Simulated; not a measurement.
The numbers below are computed, except where a source is named.
All-electron atom: the radium ion Ra2+ in [Rn].

Code: a radial shooting solver on a logarithmic mesh with Libxc functionals. Model: Dirac Kohn-Sham, PBE, spin-unpolarised, spherical densities, point nucleus.

Energy parts (hartree):
part                       energy
total                 -25049.7016
kinetic                30050.3999
electron-nucleus      -64070.4254
Hartree                 9411.7452
exchange-correlation    -441.4213

Orbitals (lengths in bohr, moments of r in powers of bohr; r(90%) holds 90 % of the orbital's charge):
| orbital | occ. | eigenvalue (hartree) | r(90%) | small-component weight |
|---|---|---|---|---|
| 1s1/2 | 2 | -3823.239 | 0.0268 | 1.15e-01 |
| 2s1/2 | 2 | -702.2337 | 0.0953 | 2.69e-02 |
| 2p1/2 | 2 | -676.0029 | 0.0829 | 2.70e-02 |
| 2p3/2 | 4 | -562.9369 | 0.0957 | 2.32e-02 |
| 3s1/2 | 2 | -174.4902 | 0.232 | 9.16e-03 |
| 3p1/2 | 2 | -162.6221 | 0.224 | 9.10e-03 |
| 3p3/2 | 4 | -136.8833 | 0.248 | 8.00e-03 |
| 3d3/2 | 4 | -117.8520 | 0.223 | 7.89e-03 |
| 3d5/2 | 6 | -112.5177 | 0.229 | 7.60e-03 |
| 4s1/2 | 2 | -43.14221 | 0.492 | 3.26e-03 |
| 4p1/2 | 2 | -37.87768 | 0.497 | 3.16e-03 |
| 4p3/2 | 4 | -31.32545 | 0.547 | 2.73e-03 |
| 4d3/2 | 4 | -22.87171 | 0.561 | 2.52e-03 |
| 4d5/2 | 6 | -21.65532 | 0.576 | 2.42e-03 |
| 4f5/2 | 6 | -10.59092 | 0.602 | 2.07e-03 |
| 4f7/2 | 8 | -10.28850 | 0.610 | 2.03e-03 |
| 5s1/2 | 2 | -9.32359 | 1.04 | 9.84e-04 |
| 5p1/2 | 2 | -7.36893 | 1.10 | 8.92e-04 |
| 5p3/2 | 4 | -5.93213 | 1.21 | 7.52e-04 |
| 5d3/2 | 4 | -3.10345 | 1.44 | 5.67e-04 |
| 5d5/2 | 6 | -2.89949 | 1.48 | 5.36e-04 |
| 6s1/2 | 2 | -1.72669 | 2.38 | 2.18e-04 |
| 6p1/2 | 2 | -1.20776 | 2.74 | 1.68e-04 |
| 6p3/2 | 4 | -0.99560 | 3.08 | 1.33e-04 |

The highest occupied level is 6p3/2 at -27.092 eV. For comparison, the ionisation energy in NIST's Atomic Spectra Database is 31 eV (theoretical). In exact Kohn-Sham theory the highest level is minus the ionisation energy, but local and semilocal functionals leave it too shallow, through self-interaction and a potential that decays too fast; potentials with the right tail come closer. Summed over all electrons, <r^2> = 57.76 bohr^2, which gives a Langevin (diamagnetic) susceptibility term of -45.8 x 10^-6 cm^3/mol.

Cost: the calculation behind this took 0.19 s on one thread (processor not recorded).
